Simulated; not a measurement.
Results of a calculation; reference values are marked as such.
Correlation energies from several functionals, in hartree. Species: Mg [Ne] 3s2; P [Ne] 3s2 3p3. Level of theory: non-relativistic Kohn-Sham, exchange-only B88, spin-polarised, spherical densities, point nucleus (a radial shooting solver on a logarithmic mesh with Libxc functionals). Every spin shell is full or empty, so the densities are truly spherical. Functionals are evaluated on that one density, not self-consistently.

\begin{tabular}{lrr}
functional & Mg & P \\ \hline
PW92 & -0.88675 & -1.1118 \\
PZ & -0.88416 & -1.1070 \\
Wigner & -0.60421 & -0.68793 \\
PBE & -0.40781 & -0.52341 \\
LYP & -0.46019 & -0.56682 \\
AM05 & -0.79719 & -1.0060 \\
OP (B88) & -0.44311 & -0.54250 \\
revTPSS & -0.42583 & -0.54348 \\
Tao-Mo & -0.36761 & -0.47703 \\
\end{tabular}

Run times: of two timed runs behind this, the shorter took 0.13 s of wall time and the longer 0.14 s, on one thread (processor not recorded).
